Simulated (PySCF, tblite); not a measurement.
Compound: CH10GeOSi2.
Structure used (PBE0-D3(BJ)/def2-SVP), in Å, numbered top down from 1:
```
atom  x, y, z in Å
C1     2.4296    0.5124    0.7782
O2     2.4207    0.3226   -0.6042
Ge3    1.2464   -0.8068   -1.3419
Si4   -1.0005   -0.0379   -1.0166
Si5   -1.5050    0.3463    1.2429
H6     2.5415   -0.4347    1.3433
H7     3.2835    1.1578    1.0400
H8     1.5130    1.0144    1.1481
H9     1.4399   -2.1966   -0.6868
H10    1.6505   -0.8421   -2.8241
H11   -1.2292    1.2119   -1.8072
H12   -1.9177   -1.1000   -1.5435
H13   -0.8961    1.6347    1.6943
H14   -2.9847    0.4152    1.4473
H15   -0.9542   -0.7636    2.0811
```

Jobs on this species (15 atoms, 84 electrons) with PySCF (density fitting). Hardware of each: one thread of an Arm Neoverse N1, shared host. The host was shared with other jobs, so the times are rough.

**Question.** Rank these jobs by wall time, shortest first.
A. PBE0/pcSseg-1; shieldings, charges and field gradients, density and orbital grids written; 173 basis functions
D. PBE0-D3(BJ)/def2-SVP, grid level 1; geometry optimisation from a GFN2-xTB start shaken at random; 146 basis functions

**Answer.** A (59 s), D (2.8 min).

All jobs:

```
                                                             level and settings                                                                                                              work  basis functions  SCF cycles  wall time
                                                                  PBE0/pcSseg-1                                        shieldings, charges and field gradients, density and orbital grids written              173          12       59 s
delta-SCF UKS SCAN, pcX-2 on the ionised atom, pcseg-1 elsewhere, spin-free X2C                                                                                     ΔSCF core ionisation, 6 holes              183          88       85 s
                                                                 B97-2/pcSseg-2                                                                                                        shieldings              361          12    2.3 min
                                             PBE0-D3(BJ)/def2-SVP, grid level 1                                                      geometry optimisation from a GFN2-xTB start shaken at random              146          58    2.8 min
                                                              wB97X-D/def2-SVPD  10 singlets by full TDDFT, 4 Tamm–Dancoff triplets, polarisability, ΔSCF ions, density and orbital grids written              209          12    4.3 min
```
